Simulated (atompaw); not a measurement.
# Plane-wave convergence, PAW (atompaw) potential for Hg

Hg, PAW, made with atompaw 4.2.0.5 (PBEsol, scalar-relativistic). Core [Kr] 4d10 4f14, reference 5s2 5p6 5d10 6s2 6p0. Waves: 5s (bound); 6s (bound); 5p (bound); 6p (bound, empty); 5d (bound); 5d channel at 0.1 Ry. Local part: troulliermartins scheme with l = 3 at 0 Ry, radius 1.95 bohr. Core correction: smooth core density matched at 2.10 bohr. Augmentation charge: sinc compensation charge, radius 1.80 bohr; PAW radius 2.35 bohr; waves and projectors: bloechl.

The pseudo-atom Hamiltonian at the reference potential is diagonalised in spherical Bessel functions j_l(qr) that vanish at 20 bohr, with q² up to the cutoff. All-electron valence levels (Ry): 5s -8.6910, 6s -0.5047, 5p -4.8901, 6p -0.0728, 5d -0.7261.

Question: How do the lowest levels (Ry) of each channel move with the cutoff, and are there ghosts?

Answer:

```
cutoff (Ry)     s #1     s #2    s #3     p #1     p #2    p #3     d #1    f #1    f #2  Σ f·Δε (mRy)
          8  -6.9384  -0.3512  0.0186  -2.6720  -0.0060  0.0768   0.0363  0.1158  0.2460       24745.5
         12  -8.0662  -0.4322  0.0137  -3.7003  -0.0285  0.0660  -0.1560  0.1158  0.2460       14235.6
         15  -8.3625  -0.4570  0.0122  -4.2523  -0.0443  0.0611  -0.2815  0.1158  0.2460        9025.3
         21  -8.6509  -0.4916  0.0102  -4.6734  -0.0599  0.0574  -0.5494  0.1158  0.2460        3173.6
         30  -8.6875  -0.5029  0.0095  -4.8693  -0.0706  0.0553  -0.6833  0.1158  0.2460         563.9
         40  -8.6885  -0.5043  0.0094  -4.8889  -0.0726  0.0549  -0.7230  0.1158  0.2460          44.5
         45  -8.6890  -0.5043  0.0094  -4.8896  -0.0727  0.0549  -0.7252  0.1158  0.2460          17.3
         55  -8.6904  -0.5045  0.0094  -4.8896  -0.0728  0.0549  -0.7260  0.1158  0.2460           5.4
         70  -8.6910  -0.5047  0.0094  -4.8899  -0.0728  0.0549  -0.7261  0.1158  0.2460           1.6
         80  -8.6910  -0.5047  0.0094  -4.8900  -0.0728  0.0549  -0.7261  0.1158  0.2460           0.6
        100  -8.6910  -0.5047  0.0094  -4.8901  -0.0728  0.0549  -0.7261  0.1158  0.2460           0.1
        400  -8.6911  -0.5047  0.0094  -4.8901  -0.0728  0.0549  -0.7261  0.1158  0.2460           0.0
```

Result: no extra level below or beside the all-electron valence levels (s, p, d, f tested); 10 mRy is reached at 50 Ry and 1 mRy at 80 Ry.

Timing: the atompaw run behind this took 15 s of wall time on one thread (processor not recorded).
